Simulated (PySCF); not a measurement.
Structure revision by computed shifts

A compound C$_{6}$H$_{7}$F$_{2}$NSi gives the data below (simulated from a calculation) and was assigned the structure `C=C1C[C@@](C#N)(C(F)F)[SiH2]1`.

13C{1H} NMR (computed): δ 121.2 (C), 119.6 (CH), 45.1 (C), 36.5 (CH2), 22.7 (CH), -0.4 (C).

1H NMR (300 MHz, computed): δ 6.14 (m, 1H), 3.98 (s, 3H), 2.72 (m, 1H), 1.83 (m, 1H), 1.22 (m, 1H).

[PySCF: σ from GIAO-PBE0/pcSseg-1; GFN2-xTB geometry; averaged over atoms made equivalent by symmetry, fast rotation or ring inversion; no relativistic terms; in vacuum; a single conformation]

Referencing at the same level of theory: 1H (σref 31.72), 13C (σref 186.93) vs TMS.

Question: Compare with the shifts computed for the proposed structure, pairing carbons in order of shift.

Answer: Numbering as in the mapped SMILES `[CH2:1]=[C:2]1[CH2:3][C@@:4]([C:5]#[N:6])([CH:7]([F:8])[F:9])[SiH2:10]1`. Hydrogens are named by the atom that carries them.

```csv
atom,computed for proposal,given list,difference
C2,150.6,121.2,+29.4
C1,140.7,119.6,+21.1
C5,125.1,45.1,+80.0
C7,123.0,36.5,+86.5
C3,43.0,22.7,+20.3
C4,26.5,-0.4,+26.9
```

The rms difference is 52.2 ppm and the largest +86.5 ppm at C7 (sp3 CH bonded to 2 F). The carbon types in order of shift don't match either: C, CH2, C, CH, CH2, C for the proposal against C, CH, C, CH2, CH, C in the data. The proposal doesn't fit.

Question: Which isomer fits?

Answer: `N#C[C@@]12C[C@@H]1[C@@]2([SiH3])C(F)F`.

1. Carbon types of the structure: 3 × C, 2 × CH, 1 × CH2, leaving 3 H on heteroatoms.
2. δC 121.2: nitrile carbon; C≡N carbons fall here, among the sp2 signals but without a proton.
3. δC 119.6: sp3 CH bonded to 2 F; 2 electronegative neighbours deshield it.
4. δH 6.14: hydrogen on an sp3 CH bonded to 2 F; its carbon carries F, hence the downfield position.
5. δH 2.72, 1.83, 1.22: hydrogen on a three-membered-ring carbon.

This is the structure that produced the data.

Splittings by 19F in the carbon and heteronuclear signals aren't shown, as no couplings were computed. Shifts are as computed. Against solution values, carbons near 30 ppm lie about +3 ppm off and those near 130 ppm about +5 ppm. Of 1309 compounds with measured shifts, 239 miss one by over three times the rms of a fit or turn the order of signals round; such compounds aren't used in these exercises. No couplings were computed; multiplicities are counted from neighbouring protons, with m where these are inequivalent, close in shift, in a saturated or five-membered ring or joined by F or P, and br s for small geminal =CH2 splittings.

Cost: of two timed runs behind this (PBE0/pcSseg-1 NMR shielding; inputs of 17 atoms), the shorter took 77 s of wall time and the longer 94 s, on one thread of Arm Neoverse N1. The hosts were shared with other jobs, which can slow a run.
